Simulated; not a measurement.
All-electron atom: neutral palladium in [Ar] 3d10 4s2 4p5 4d10 5p1 (not the ground configuration).

All-electron calculation, Dirac Kohn-Sham, PBEsol, spin-unpolarised, spherical densities, finite nucleus; open shells fill j = l - 1/2 first; Fermi nuclear charge, rms radius 4.5318 fm. Program: a radial shooting solver on a logarithmic mesh with Libxc functionals.

Energy parts (hartree):
part                        energy
total                  -5042.48029
kinetic                 5266.30393
electron-nucleus      -12215.21723
Hartree                 2047.80808
exchange-correlation    -141.37507

Orbitals (lengths in bohr, moments of r in powers of bohr; <r^-3> diverges for s and p1/2):
| orbital | occ. | eigenvalue (hartree) | <r^-3> | small-component weight |
|---|---|---|---|---|
| 1s1/2 | 2 | -887.3709 | - | 2.83e-02 |
| 2s1/2 | 2 | -129.7692 | - | 5.91e-03 |
| 2p1/2 | 2 | -120.4169 | - | 5.92e-03 |
| 2p3/2 | 4 | -114.5630 | 3250 | 5.69e-03 |
| 3s1/2 | 2 | -23.61313 | - | 1.65e-03 |
| 3p1/2 | 2 | -19.91968 | - | 1.59e-03 |
| 3p3/2 | 4 | -18.89914 | 575.8 | 1.53e-03 |
| 3d3/2 | 4 | -12.34998 | 87.72 | 1.42e-03 |
| 3d5/2 | 6 | -12.14641 | 82.79 | 1.40e-03 |
| 4s1/2 | 2 | -3.36945 | - | 4.13e-04 |
| 4p1/2 | 2 | -2.22256 | - | 3.57e-04 |
| 4p3/2 | 3 | -2.05602 | 93.86 | 3.39e-04 |
| 4d3/2 | 4 | -0.34767 | 8.111 | 1.95e-04 |
| 4d5/2 | 6 | -0.32944 | 7.531 | 1.90e-04 |
| 5p1/2 | 1 | -0.06328 | - | 1.64e-05 |
| 5p3/2 | 0 | -0.05799 | 2.913 | 1.48e-05 |

The highest occupied level is 5p1/2 at -1.722 eV. The electron density at the nucleus is 1.326e+05 e/bohr^3. The density falls to 0.001 e/bohr^3 at r = 4.46 bohr.

Run time: the calculation behind this took 0.17 s of wall time on one thread (processor not recorded).
